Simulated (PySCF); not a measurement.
2,2-difluorooxete (C₃H₂F₂O), SMILES FC1(C=CO1)F.

Geometry optimised at B3LYP-D3(BJ)/def2-SVP.

Computed with PBE/def2-TZVP (PySCF).

Isolated molecule, no solvent.

```yaml
total_energy: -390.12369 hartree
point_group: Cs
highest_occupied_level: -6.10 eV
lowest_empty_level: -1.70 eV
orbital_gap: 4.40 eV
dipole_moment: 2.44 D
quadrupole, principal values (traceless, Buckingham form, about the centre of nuclear charge): -4.66, -0.01, 4.67 D·Å
mean_static_polarisability: 37.5 bohr³ (5.56 Å³)
polarisability_principal_values: 30.0, 38.9, 43.6 bohr³
```
